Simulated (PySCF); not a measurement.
The vertical singlet excitations below were computed for one of the candidates. Level of theory: TDDFT PBE0/def2-SVPD, vertical, gas phase, core orbitals frozen in the response in PySCF. Geometries: GFN2-xTB, one conformer each.

```
state  E (eV)       f  main configurations (H = HOMO, L = LUMO)
   S1    4.78  0.0021                                 H→L (99%)
   S2    6.70  0.0015                               H→L+1 (96%)
   S3    7.33   0.026                               H→L+2 (86%)
   S4    7.43   0.149                  H-1→L (75%), H-2→L (13%)
   S5    7.53  0.0068                               H→L+3 (86%)
   S6    7.59   0.040                  H-2→L (82%), H-1→L (11%)
```

Triplets computed (Tamm–Dancoff): 3.95, 5.02 eV.

Orbital energies (eV): HOMO-3 -9.54, HOMO-2 -9.08, HOMO-1 -8.46, HOMO -6.98, LUMO -0.18, LUMO+1 0.73, LUMO+2 1.39.

Question: Which candidate is it? All have the formula C6H13N.
A. `C=NC(C)(C)CC`
B. `CC1(C)CCCN1`
C. `C=CCCNCC`
D. `C=CCCN(C)C`
E. `[C@H](C(C)=C)(NC)C`

Answer: A. Its S1, at 4.78 eV, is the lowest among the candidates; the nearest of the others has S1 at 5.47 eV. S1 is HOMO→LUMO (99%). Löwdin shares by element: HOMO nitrogen 56%, carbon 30% or more; LUMO carbon 38% or more, nitrogen 35%, hydrogen 15% or more. At the same level the other candidates give, for their lowest levels:
- `C=C(C)[C@H](C)NC`: 5.79 eV (f 0.001); 6.03 eV (f 0.004); 6.80 eV (f 0.011); 6.88 eV (f 0.019); 6.90 eV (f 0.013); T1 4.39 eV; HOMO -6.54, LUMO 0.48 eV
- `CC1(C)CCCN1`: 5.66 eV (f 0.003); 6.44 eV (f 0.012); 6.52 eV (f 0.019); 6.82 eV (f 0.020); 7.33 eV (f 0.002); T1 5.50 eV; HOMO -6.16, LUMO 0.65 eV
- `C=CCCNCC`: 5.55 eV (f 0.012); 6.11 eV (f 0.004); 6.62 eV (f 0.043); 6.74 eV (f 0.014); 6.91 eV (f 0.033); T1 4.47 eV; HOMO -6.37, LUMO 0.23 eV
- `C=CCCN(C)C`: 5.47 eV (f 0.079); 5.56 eV (f 0.013); 6.23 eV (f 0.006); 6.42 eV (f 0.004); 6.46 eV (f 0.006); T1 4.38 eV; HOMO -5.95, LUMO 0.37 eV

The values belong to the conformer `[CH2:1]=[N:2][C:3]([CH3:4])([CH3:5])[CH2:6][CH3:7]`: C1–N2–C3–C4 119°, N2–C3–C6–C7 66°.

Without π bonds the low states may be Rydberg-like; a valence basis with one diffuse set may place them up to an eV too high.

Run times: 5 timed runs behind this (TDDFT PBE0/def2-SVPD; inputs of 20 atoms) took 35 to 81 s of wall time each (median 54 s), on one thread of various Arm Neoverse and Intel Xeon processors (where recorded). Some hosts were shared with other jobs, which can slow a run.
